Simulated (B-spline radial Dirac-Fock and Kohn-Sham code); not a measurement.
**Diagram lines of Th⁶⁴⁺**

System: Th⁶⁴⁺ in the configuration [Ar] 3d8.

Level of theory: relaxed Dirac-Fock hole states (ΔSCF) with Breit and QED corrections and a finite nucleus; a radial B-spline solver. A line energy is the difference of two single-hole energies; the list is a selection of electric-dipole transitions between resolved j subshells. Electron correlation is not included.

| line | energy (eV) | wavelength (Å) |
| --- | --- | --- |
| Kβ1 (K-M3) | 106091.8 | 0.11687 |
| Kβ3 (K-M2) | 105245.5 | 0.11780 |
| Kα1 (K-L3) | 93469.6 | 0.13265 |
| Kα2 (K-L2) | 90048.2 | 0.13769 |
| Lβ3 (L1-M3) | 16798.6 | 0.73806 |
| Lβ4 (L1-M2) | 15952.3 | 0.77722 |
| Lη (L2-M1) | 14872.0 | 0.83367 |
| Lℓ (L3-M1) | 11450.6 | 1.0828 |

Values without a named source are computed, but for edge energies of neutral atoms, which are taken from tables.
